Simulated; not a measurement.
`[CH3][Sc]([CH3])[Cl]` + H₂O → `[CH3][Sc]([CH3])[OH]` + HCl  (formal hydrolysis of the Sc–Cl bond)

Isolated molecules relaxed with PBE0-D4/def2-TZVP; ΔE leaves out vibrations. CCSD(T)/CBS is the MP2 limit (def2-TZVPP, def2-QZVPP) plus CCSD(T) − MP2 in def2-TZVPP, frozen cores. This one scheme is used for every species. DFT in def2-TZVPP. For Sc outer-core shells are correlated without core-valence functions, which leaves a few kJ/mol of doubt a bond. Scalar relativity is left out up to krypton. One conformer a species, not always the lowest.

```
               species  ωB97X-V energy (Eh)
`[CH3][Sc]([CH3])[Cl]`          -1300.64152
                   H₂O            -76.43446
`[CH3][Sc]([CH3])[OH]`           -916.30963
                   HCl           -460.74877
```

(1) Work out ΔE.

Largest T1 diagnostic among the species: 0.013.

Results:

(1) ΔE = (-916.30963) + (-460.74877) − (-1300.64152) − (-76.43446) = 0.01758 Eh = +46.2 kJ/mol. CCSD(T)/CBS gives +47.9 kJ/mol.

From PBE to PBE0 (25 % exact exchange), in def2-TZVPP and without D4, ΔE moves by +5.4 kJ/mol. At CCSD(T), def2-SVP lies −19.5 kJ/mol from the extrapolated value and def2-TZVPP −4.3 kJ/mol.

Wall-clock times of runs on species here (2 to 11 atoms): CCSD(T)/def2-QZVPP single point (2 runs), 0.95 to 1.4 s each on 2 threads; CCSD(T)/def2-TZVPP single point (4 runs), 0.25 s to 2.7 min each on 2 to 4 threads. The processor was Arm Neoverse V2 (where recorded). Some hosts were shared, so the times are rough. The program was a development build.
